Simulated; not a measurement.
The numbers below are computed, except where a source is named.
Species: Hs4+. Configuration: [Rn] 5f14 6d4. Code: a radial shooting solver on a logarithmic mesh with Libxc functionals. Model: Dirac Kohn-Sham, PBEsol, spin-unpolarised, spherical densities, finite nucleus; open shells are shared between the two j in proportion to 2j + 1; Fermi nuclear charge, rms radius 5.97 fm (estimated from 0.836 A^(1/3) + 0.57 fm).

Unscreened Slater integrals over Kohn-Sham orbitals (eV). Large and small components are both included. Empty in this configuration: 7s1/2.

integral           value
F0(6d5/2,6d5/2)   13.659
F2(6d5/2,6d5/2)   7.4156
F4(6d5/2,6d5/2)   5.0130
F0(6d5/2,6d3/2)   13.986
F2(6d5/2,6d3/2)   7.5680
G2(6d5/2,6d3/2)   7.5364
G4(6d5/2,6d3/2)   5.0965
F0(6d5/2,6p3/2)   15.374
F2(6d5/2,6p3/2)   7.7836
G1(6d5/2,6p3/2)   8.9842
G3(6d5/2,6p3/2)   5.6754
F0(6d5/2,5f7/2)   16.868
F2(6d5/2,5f7/2)   5.1706
F4(6d5/2,5f7/2)   2.6103
G1(6d5/2,5f7/2)   1.9303
G3(6d5/2,5f7/2)   1.6922
G5(6d5/2,5f7/2)   1.3514
F0(6d5/2,7s1/2)   11.708
G2(6d5/2,7s1/2)   4.3329
F0(6d3/2,6d3/2)   14.348
F2(6d3/2,6d3/2)   7.7763
F0(6d3/2,6p3/2)   15.900
F2(6d3/2,6p3/2)   8.2516
G1(6d3/2,6p3/2)   9.9312
G3(6d3/2,6p3/2)   6.2567
F0(6d3/2,5f7/2)   17.618
F2(6d3/2,5f7/2)   5.6954
G3(6d3/2,5f7/2)   2.0033
G5(6d3/2,5f7/2)   1.5835
F0(6d3/2,7s1/2)   11.878
G2(6d3/2,7s1/2)   3.9248
F0(6p3/2,6p3/2)   18.304
F2(6p3/2,6p3/2)   10.068
F0(6p3/2,5f7/2)   21.479
F2(6p3/2,5f7/2)   8.5940
G2(6p3/2,5f7/2)   4.2343
G4(6p3/2,5f7/2)   3.3475
F0(6p3/2,7s1/2)   12.558
G1(6p3/2,7s1/2)   1.9900
F0(5f7/2,5f7/2)   30.335
F2(5f7/2,5f7/2)   15.363
F4(5f7/2,5f7/2)   10.188
F6(5f7/2,5f7/2)   7.5478
F0(5f7/2,7s1/2)   13.400
G3(5f7/2,7s1/2)  0.73869
F0(7s1/2,7s1/2)   10.634

Run time: the run behind this needed 0.25 s on one thread (processor not recorded).
